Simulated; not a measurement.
Reaction (redistribution): `[SH][Al]([SH])[Cl]` + `FC[SiH2]F` → `[F][Al]([SH])[Cl]` + `F[SiH2]CS`

Computed with an electronic-structure code on PBE0-D4/def2-TZVP structures; ΔE is electronic, products minus reactants. CCSD(T)/CBS adds triple-zeta CCSD(T) − MP2 to the extrapolated MP2 energy (def2 sets, frozen cores). Functionals use def2-TZVPP. HSE06 is defined as in plane-wave codes. Each species was taken in one conformer, which may not be the lowest.

CCSD(T)/CBS gives -132.1 kJ/mol.

**Question.** Another level gave -123.5 kJ/mol. Which?
A. RPA@PBE/def2-TZVPP
B. HSE06/def2-TZVPP
C. MP2/def2-TZVPP
D. CCSD(T)/def2-TZVPP

**Answer.** A. RPA@PBE/def2-TZVPP -123.5, CCSD(T)/def2-TZVPP -128.6, MP2/def2-TZVPP -137.4, HSE06 -117.0 kJ/mol.

Largest T1 diagnostic among the species: 0.011.

Leaving LDA and LC-ωPBE aside and taking each functional with its dispersion term where it has one, the values, not all of them listed here, spread over 11.6 kJ/mol, from B2PLYP to PBE-D4. LDA lies −4.2 kJ/mol from PBE without D4. In def2-TZVPP, CCSD(T) changes the Hartree–Fock value by −9.2 kJ/mol (the triples alone add +0.0 kJ/mol) and MP2 changes it by −18.0 kJ/mol. At CCSD(T), def2-SVP lies +8.8 kJ/mol from the extrapolated value and def2-TZVPP +3.5 kJ/mol.

CCSD(T)/CBS has its own doubt, a few kJ/mol and more with outer-core shells, so smaller differences from it don't rank the levels.

Wall times of runs on species here (5 to 9 atoms): CCSD(T)/def2-SVP single point (4 runs), 1.3 to 2.9 s each; PBE-D4/def2-TZVPP single point (4 runs), 2.1 to 3.1 s each; PBE0-D4/def2-TZVP relaxation (4 runs), 22 to 25 s each; PBE0-D4/def2-TZVP vibrational analysis (4 runs), 66 s to 1.8 min each. They ran on 2 threads of AMD EPYC 7B13 or Arm Neoverse V1 (where recorded). Some hosts were shared with other jobs. The program was a development build.
